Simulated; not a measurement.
The numbers below are computed, except where a source is named.
Lv, configuration [Rn] 5f14 6d10 7p4 6f2 (a chosen configuration; the ground configuration is not known). Code: a radial shooting solver on a logarithmic mesh with Libxc functionals. Model: scalar-relativistic Kohn-Sham, PBEsol, spin-polarised, spherical densities, finite nucleus; open shells are filled with parallel spins first (spin-orbit coupling, left out, can overturn this in heavy ions); Fermi nuclear charge, rms radius 6.12 fm (estimated from 0.836 A^(1/3) + 0.57 fm).

Normalised radial functions P(r) = r R(r), r in bohr:

```
   r/bohr * 6p down, o 7p up, + 6f up (the largest magnitude, 1.17, reaches the edge; | marks zero, & curves that meet)
 0.002146                             &*
 0.002559                             &*
 0.003051                             &*
 0.003638                             &*
 0.004373                             +&
 0.005215                             +o*
 0.006219                             +o*
 0.007415                             +o *
 0.008913                             +o  *
  0.01063                             + o *
  0.01267                             + o  *
  0.01511                             + o   *
  0.01802                             + o   *
  0.02166                             + o   *
  0.02583                             + o   *
   0.0308                             + o *
  0.03673                             +o*
   0.0438                             &
  0.05264                         *  o+
  0.06277                       *   o +
  0.07485                     *    o  +
  0.08926                      *   o  |+
   0.1064                         *  o|+
   0.1279                             |&*
   0.1526                             |+ o    *
   0.1819                             |+  o      *
   0.2169                             |+ o     *
   0.2587                             +o *
   0.3109                      *   o  +
   0.3708              *         o   +|
   0.4421              *         o  + |
   0.5272                       *   & |
   0.6286                            +|  o   *
   0.7556                             +       o           *
    0.901                             |+      o                  *
    1.074                             | +  o                     *
    1.281                            o|  +                 *
    1.528                     o       |   +         *
    1.836               o             |    + *
     2.19            o                |  * +
    2.611             o               |*    +
    3.114                o            *     +
    3.743                    o        *     +
    4.463                        o    *     +
    5.322                          o  *     +
    6.346                            o*      +
    7.567                             &      +
    9.096                             &      +
    10.85                             &     +
    12.93                             &    +
    15.42                             &  +
    18.39                             & +
     22.1                             &+
    26.36                             &
    31.43                             &
```

6p down: eigenvalue -107.69 eV, 4 radial nodes at r = 0.0431, 0.122, 0.271, 0.575 bohr, <r> = 1.05 bohr, 90 % of the charge inside 1.48 bohr. 7p up: eigenvalue -14.409 eV, 5 radial nodes at r = 0.0430, 0.122, 0.269, 0.558, 1.24 bohr, <r> = 2.62 bohr, 90 % of the charge inside 3.76 bohr. 6f up: eigenvalue -0.505 eV, 2 radial nodes at r = 0.275, 0.805 bohr, <r> = 8.49 bohr, 90 % of the charge inside 14.2 bohr.

Run time: the calculation behind this took 0.53 s of wall time on one thread (processor not recorded).
